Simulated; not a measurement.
Species: Ra3+. Configuration: [Hg] 6p5. Method: Dirac Kohn-Sham, LDA (Slater exchange, Perdew-Wang correlation), spin-unpolarised, spherical densities, point nucleus; open shells are shared between the two j in proportion to 2j + 1; computed with a radial shooting solver on a logarithmic mesh with Libxc functionals.

X-ray form factor f0, the Fourier transform of the density (f0(0) = 85):

| sin(theta)/lambda (1/angstrom) | f0 (electrons) |
|---|---|
| 0.05 | 84.078 |
| 0.1 | 81.530 |
| 0.15 | 77.895 |
| 0.2 | 73.779 |
| 0.25 | 69.650 |
| 0.3 | 65.757 |
| 0.4 | 58.890 |
| 0.5 | 53.028 |
| 0.6 | 47.923 |
| 0.8 | 39.650 |
| 1 | 33.394 |
| 1.25 | 27.308 |
| 1.5 | 22.575 |
| 2 | 16.646 |

Cost: the calculation behind this took 0.2 s of wall time on one thread (processor not recorded).
